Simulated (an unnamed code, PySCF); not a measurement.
This PySCF input computes a PBE0/def2-TZVPD energy:

```python
from pyscf import gto, scf, dft

mol = gto.M(
    atom='''
    C     1.28265222    0.82069459   -1.03248545
    Si    0.09716753    0.03097980   -0.01004530
    O    -0.52370021   -1.35853633   -0.76341747
    O    -1.19796084    1.07384487    0.33558424
    O     0.40245126   -0.58049345    1.53493315
    H     1.61588884    1.82973172   -0.79306542
    H     2.05624026    0.22810124   -1.51916842
    H    -0.49802104   -1.18730411   -1.71007525
    H    -1.28706691    1.65594518   -0.42556368
    H    -0.38962176   -0.96287927    1.92662024
    ''',
    basis='def2-tzvpd',
    charge=-1,
    spin=0,
    verbose=4,
)

mf = dft.RKS(mol, xc='pbe0').density_fit(auxbasis='def2-universal-jkfit')
mf.grids.level = 3
mf.conv_tol = 1e-9
mf.max_cycle = 100
mf.max_memory = 1500
mf.kernel()
if not mf.converged:
    mf = mf.newton()
    mf.kernel(mf.make_rdm1())
mf.analyze()
```

### Question
Write an input for the same energy in the unnamed code and say what it gives.

### Answer

Unnamed-code input:
```yaml
crystal:
  periodic: [false, false, false]
  atoms:
    - {symbol: C, position_ang: [1.28265222, 0.82069459, -1.03248545]}
    - {symbol: Si, position_ang: [0.09716753, 0.03097980, -0.01004530]}
    - {symbol: O, position_ang: [-0.52370021, -1.35853633, -0.76341747]}
    - {symbol: O, position_ang: [-1.19796084, 1.07384487, 0.33558424]}
    - {symbol: O, position_ang: [0.40245126, -0.58049345, 1.53493315]}
    - {symbol: H, position_ang: [1.61588884, 1.82973172, -0.79306542]}
    - {symbol: H, position_ang: [2.05624026, 0.22810124, -1.51916842]}
    - {symbol: H, position_ang: [-0.49802104, -1.18730411, -1.71007525]}
    - {symbol: H, position_ang: [-1.28706691, 1.65594518, -0.42556368]}
    - {symbol: H, position_ang: [-0.38962176, -0.96287927, 1.92662024]}
basis:
  gaussian:
    orbitals: def2-TZVPD
hamiltonian:
  xc: {name: PBE0}
total_charge: -1
output: {forces: true}
```
It gives -556.15185 Eh, and PySCF -556.15191 Eh, a difference of 0.06 mEh, from the treatment of integrals and grids.

It need not be the lowest isomer of its formula. Whether it binds its extra electron was not tested at this geometry.
